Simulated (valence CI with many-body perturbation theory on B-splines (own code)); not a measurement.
## Run record, Th⁷⁶⁺

Computed by valence CI with perturbative core correlation (CI+MBPT): four valence electrons over a frozen Dirac-Fock core [Ne], radial functions for each j: 6 s, 6 p, 5 d, 3 f, 1 g, with the one-electron correlation potential Σ1 (screened to all orders), the two-electron term Σ2, the three-electron term Σ3, Breit, model QED; selected single and double excitations, second order for the rest, scaled by the run's own slope (own B-spline code, finite nucleus).

Command, and the settings that its task file holds:

```sh
python run_cv.py task.json out
```

```
atom Th  Z=90  mass_number=232  rms_radius_fm=5.7848
core [Ne]
valence 3s2 3p2
avg = 1
basis = S
breit = 1
cap = 10000
capref = 1200
cscale = 1
de = 0.0
dress = 0
ecut = 355.56
eps = 2e-08
extrap = 1
h = 0.27
hh = 1
l2 = 3
lcore = 6
maxit = 60
n2 = 5
natural = 1
nlev = 21
nno = [3, 3, 3, 2, 1]
nroot = 26
nsp = [3, 3, 2, 1, 0]
pt2 = 1
qed = 1
rpa = 1
s1 = 1
s2 = 1
s3 = 1
screen = 1
tol = 2e-05
whole = 1
```

It took 6.8 s on 1 thread of Intel(R) Xeon(R) 6975P-C (Granite Rapids), with other jobs on the host.

Log. The first blocks belong to the next ion, which gives the ionisation energy. Fields: 2J, parity (1 odd), roots, reference size, generating configurations, candidates as configurations/state functions, variational space P, stored matrix elements, Davidson steps; e2 is the range of second-order energies in hartree. The first line gives the box (bohr), its intervals, the orbitals and the steps of their self-consistent field. Window is the range of levels sought, series limit the energy at which the first omitted orbital would enter, core excitation an estimate of the first excitation out of the core, left out the lowest levels not solved, and shifts from estimates the range by which levels moved from their first estimate, all in cm⁻¹.

```
rmax 1.1 intervals 53 orbitals 36 references ['3s2 3p2', '3s2 3p 3d', '3s 3p3', '3s2 3d2', '3s 3p2 3d'] scf 2 t 0.3
2J=1 par=1 roots 2 ref 37 generators 3 cand 894/1308 P 586/870 nnz 0 it 0
2J=1 par=1 roots 2 ref 37 generators 6 cand 564/841 P 681/1014 nnz 0 it 0
   second order: generators 8 cand 469/697 e2 -0.00000 -0.00000
reference levels 484, estimated 116, window 17510669 1/cm; series limit 59387415, core excitation 99793552
2J=0 par=0 roots 3 ref 24 generators 6 cand 1139/1717 P 1890/2983 nnz 7.8e+05 it 3
2J=0 par=0 roots 3 ref 24 generators 9 cand 1290/2123 P 1996/3166 nnz 8.9e+05 it 3
   second order: generators 14 cand 1430/2551 e2 -0.00001 -0.00000
2J=2 par=0 roots 3 ref 41 generators 4 cand 2025/8402 P 1122/3550 nnz 1.5e+06 it 4
2J=2 par=0 roots 3 ref 41 generators 8 cand 2515/10430 P 1855/6472 nnz 4.8e+06 it 4
   second order: generators 12 cand 2043/8494 e2 -0.00001 -0.00001
2J=4 par=0 roots 5 ref 62 generators 8 cand 2797/14034 P 1194/3583 nnz 1.4e+06 it 4
2J=4 par=0 roots 5 ref 62 generators 15 cand 2949/16930 P 2465/9957 nnz 9.3e+06 it 5
   second order: generators 21 cand 1678/10556 e2 -0.00002 -0.00001
2J=4 par=1 roots 7 ref 65 generators 11 cand 3063/16398 P 1124/3588 nnz 1.4e+06 it 4
2J=4 par=1 roots 7 ref 65 generators 19 cand 2969/16812 P 2440/10000 nnz 9.2e+06 it 5
   second order: generators 20 cand 1653/10400 e2 -0.00002 -0.00000
2J=2 par=1 roots 6 ref 53 generators 11 cand 3011/12551 P 1294/3572 nnz 1.3e+06 it 4
2J=2 par=1 roots 6 ref 53 generators 17 cand 2662/11532 P 2466/8135 nnz 5.9e+06 it 5
   second order: generators 19 cand 1972/9657 e2 -0.00002 -0.00000
2J=6 par=1 roots 4 ref 57 generators 7 cand 2706/15847 P 1110/3578 nnz 1.4e+06 it 4
2J=6 par=1 roots 4 ref 57 generators 14 cand 2872/17252 P 2239/9239 nnz 8.3e+06 it 5
   second order: generators 16 cand 1743/11591 e2 -0.00002 -0.00001
2J=6 par=0 roots 2 ref 44 generators 4 cand 2483/14953 P 940/3555 nnz 1.5e+06 it 4
2J=6 par=0 roots 2 ref 44 generators 8 cand 2745/15609 P 1944/8804 nnz 8.1e+06 it 5
   second order: generators 10 cand 1741/10360 e2 -0.00003 -0.00001
2J=0 par=1 roots 3 ref 20 generators 7 cand 1749/3051 P 1872/2938 nnz 7.8e+05 it 3
2J=0 par=1 roots 3 ref 20 generators 9 cand 1486/2632 P 2009/3160 nnz 8.8e+05 it 4
   second order: generators 13 cand 1349/2410 e2 -0.00001 -0.00000
2J=8 par=1 roots 1 ref 38 generators 3 cand 1929/10383 P 955/3550 nnz 1.6e+06 it 4
2J=8 par=1 roots 1 ref 38 generators 5 cand 2151/11524 P 1258/4883 nnz 3.1e+06 it 4
   second order: generators 8 cand 2330/12631 e2 -0.00002 -0.00002
2J=8 par=0 roots 1 ref 34 generators 3 cand 1988/12158 P 1074/3540 nnz 1.5e+06 it 4
2J=8 par=0 roots 1 ref 34 generators 4 cand 1961/11836 P 1722/6856 nnz 5e+06 it 5
   second order: generators 10 cand 1910/10724 e2 -0.00003 -0.00003
left out: unestimated 25413571, estimated 19044317, shifts from estimates -0 to 52
operators 0.3
```

The Davidson iterations converged. The settings are bad on purpose, so the numbers may not be properties of the ion.

No measured spectrum was set against this ion. As an estimate, large intervals hold to a few tenths of a per cent, small ones and those within an open d or f shell to about a per cent.

```
Valence energy                            : -1639.732 hartree
Ionisation energy                         : 10788 eV (NIST: 10790 ± 110 eV (theoretical))
Reference configurations for the orbitals : 3s2 3p2, 3s2 3p 3d, 3s 3p3, 3s2 3d2, 3s 3p2 3d
Radial orbitals                           : 36
Box radius                                : 1.095 bohr
Largest variational space                 : 10000
Lowest levels                             : (3s^2 3p1/2^2) J=0 0.00, (3s^2 3p1/2 3p3/2) J=1 67.64, (3s^2 3p1/2 3p3/2) J=2 68.47, (3s 3p1/2^2 3p3/2) J=2 84.96, (3s 3p1/2^2 3p3/2) J=1 87.26, (3s^2 3p1/2 3d3/2) J=2 88.37, (3s^2 3p1/2 3d3/2) J=1 92.99, (3s^2 3p1/2 3d5/2) J=2 105.03, (3s^2 3p1/2 3d5/2) J=3 105.23, (3s 3p1/2^2 3d3/2) J=1 106.13, (3s 3p1/2^2 3d3/2) J=2 106.86, (3s 3p1/2^2 3d5/2) J=3 122.35, (3s 3p1/2^2 3d5/2) J=2 123.70, (3s^2 3p3/2^2) J=2 136.85 Ry
```

Levels are named by their leading jj configuration (3d3/2^4 stands for four electrons in 3d with j = 3/2), which in mixed levels can hold well under half, so a name can repeat and another be missing.
